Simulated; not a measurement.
Dynamic dipole polarisability and lines of the nobelium ion No23+, [Xe] 4f14 5d10 6s1. All-electron calculation, scalar-relativistic Kohn-Sham, LDA (Slater exchange, Perdew-Wang correlation), spin-polarised, spherical densities, finite nucleus; open shells are filled with parallel spins first (spin-orbit coupling, left out, can overturn this in heavy ions); Fermi nuclear charge, rms radius of each element as measured or else 0.836 A^(1/3) + 0.57 fm. Program: a radial shooting solver on a logarithmic mesh with Libxc functionals. Time-dependent linear response with the Hartree and adiabatic LDA kernel, continuum included through the Sternheimer equations, no spin-orbit coupling, so fine structure and intercombination lines are absent. Lines are the poles of the dipole polarisability below minus the highest occupied eigenvalue, found on a grid refined at the orbital gaps; the lowest seven at most are given, and weak or close lines can be missed. The first line takes the name of the lowest orbital gap if no other gap lies below it; otherwise a line is named after a gap within 0.6 % of it, if that gap stands alone.

photon energy (eV),alpha (bohr^3)
0,0.4007
25.450,0.4257
59.384,0.7447
93.318,0.1009
127.25,0.3354
161.19,0.6297

Lines (eV, oscillator strength): 71.742 (17.28 nm, 6s-6p), f = 1.03; 167.31 (7.410 nm, unassigned), f = 0.0174; 197.44 (6.280 nm, unassigned), f = 9.64; 224.21 (5.530 nm, unassigned), f = 2.61; 235.58 (5.263 nm, 6s-7p), f = 0.0805. Higher lines, where found, are left out when the end of the mesh affects them. Those listed give 93 % of the static polarisability (sum of f/w^2). Orbital energy gaps for comparison: 6s-6p 70.209 eV; 5d-5f 164.20 eV; 5d-5f down 164.53 eV; 5d-6p 220.68 eV; 5d-6p down 222.20 eV.

Run time: the calculation behind this took 22 s of wall time on one thread (processor not recorded).
